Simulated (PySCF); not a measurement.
Isomers of C6H12P2.

All values: PBE0/pcSseg-1 (PySCF) at PBE0-D3(BJ)/def2-SVP geometries, gas phase, one conformer each.

Problem. Rank by the lowest IAO charge on any atom, highest value first.
A. `[CH2:1]=[P@:2]1([PH2:3])[CH2:4][CH:5]=[C:6]([CH3:7])[CH2:8]1` with C1–P2–P3–H -65° and 29°, C1–P2–C4–C5 -101°, P2–C4–C5–C6 -15°, C5–C6–C8–P2 14°, C1–P2–C8–C6 113°
B. `[CH:1]#[C:2][P:3]([PH2:4])[C:5]([CH3:6])([CH3:7])[CH3:8]` with C2–P3–P4–H -156° and -63°
C. `[CH3:1][P:2]([PH2:3])[C:4]1=[CH:5][CH2:6][CH2:7][CH2:8]1` with C1–P2–P3–H 174° and 81°, C1–P2–C4–C5 124°, C4–C5–C6–C7 -14°, C5–C6–C7–C8 22°, C6–C7–C8–C4 -22°, P2–C4–C8–C7 -162°
D. `[CH3:1][C:2]#[C:3][P:4]([CH2:5][CH3:6])[CH2:7][PH2:8]` with C3–P4–C5–C6 -70°, C3–P4–C7–P8 69°, P4–C7–P8–H 44° and -50°

Solution. B (-0.410 e), C (-0.601 e), D (-0.618 e), A (-0.920 e).

Problem. Rank by the highest IAO charge on any atom, lowest value first.
A. `[CH3:1][C:2]#[C:3][P:4]([CH2:5][CH3:6])[CH2:7][PH2:8]` with C3–P4–C5–C6 -70°, C3–P4–C7–P8 69°, P4–C7–P8–H 44° and -50°
B. `[CH3:1][P:2]([PH2:3])[C:4]1=[CH:5][CH2:6][CH2:7][CH2:8]1` with C1–P2–P3–H 174° and 81°, C1–P2–C4–C5 124°, C4–C5–C6–C7 -14°, C5–C6–C7–C8 22°, C6–C7–C8–C4 -22°, P2–C4–C8–C7 -162°
C. `[CH2:1]=[P@:2]1([PH2:3])[CH2:4][CH:5]=[C:6]([CH3:7])[CH2:8]1` with C1–P2–P3–H -65° and 29°, C1–P2–C4–C5 -101°, P2–C4–C5–C6 -15°, C5–C6–C8–P2 14°, C1–P2–C8–C6 113°

Solution. B (+0.352 e), A (+0.550 e), C (+1.007 e).

Problem. Rank by LUMO energy, lowest first.
A. `[CH2:1]=[P@:2]1([PH2:3])[CH2:4][CH:5]=[C:6]([CH3:7])[CH2:8]1` with C1–P2–P3–H -65° and 29°, C1–P2–C4–C5 -101°, P2–C4–C5–C6 -15°, C5–C6–C8–P2 14°, C1–P2–C8–C6 113°
B. `[CH:1]#[C:2][P:3]([PH2:4])[C:5]([CH3:6])([CH3:7])[CH3:8]` with C2–P3–P4–H -156° and -63°
C. `[CH3:1][C:2]#[C:3][P:4]([CH2:5][CH3:6])[CH2:7][PH2:8]` with C3–P4–C5–C6 -70°, C3–P4–C7–P8 69°, P4–C7–P8–H 44° and -50°

Solution. B (-0.54 eV), A (-0.14 eV), C (0.04 eV).

All values together:

```
             SMILES  μ (D)  HOMO (eV)  LUMO (eV)  lowest IAO charge (e)  highest IAO charge (e)  lowest Hirshfeld charge (e)  highest Hirshfeld charge (e)
C=[P@]1(P)CC=C(C)C1   1.91      -5.03      -0.14             -0.920 (C)              +1.007 (P)                   -0.326 (C)                    +0.310 (P)
      CP(P)C1=CCCC1   0.99      -6.14      -0.03             -0.601 (C)              +0.352 (P)                   -0.166 (C)                    +0.099 (P)
    C#CP(P)C(C)(C)C   0.82      -6.44      -0.54             -0.410 (C)              +0.366 (P)                   -0.127 (C)                    +0.136 (P)
        CC#CP(CC)CP   2.07      -6.42       0.04             -0.618 (C)              +0.550 (P)                   -0.158 (C)                    +0.167 (P)
```

Conformers: `[CH2:1]=[P@:2]1([PH2:3])[CH2:4][CH:5]=[C:6]([CH3:7])[CH2:8]1` with C1–P2–P3–H -65° and 29°, C1–P2–C4–C5 -101°, P2–C4–C5–C6 -15°, C5–C6–C8–P2 14°, C1–P2–C8–C6 113°; `[CH3:1][P:2]([PH2:3])[C:4]1=[CH:5][CH2:6][CH2:7][CH2:8]1` with C1–P2–P3–H 174° and 81°, C1–P2–C4–C5 124°, C4–C5–C6–C7 -14°, C5–C6–C7–C8 22°, C6–C7–C8–C4 -22°, P2–C4–C8–C7 -162°; `[CH:1]#[C:2][P:3]([PH2:4])[C:5]([CH3:6])([CH3:7])[CH3:8]` with C2–P3–P4–H -156° and -63°; `[CH3:1][C:2]#[C:3][P:4]([CH2:5][CH3:6])[CH2:7][PH2:8]` with C3–P4–C5–C6 -70°, C3–P4–C7–P8 69°, P4–C7–P8–H 44° and -50°.

Run times: 4 timed runs behind this (PBE0/pcSseg-1 NMR shielding; inputs of 20 atoms) took 39 to 56 s of wall time each, on one thread of Arm Neoverse V1 or Arm Neoverse V2. The hosts were shared with other jobs.
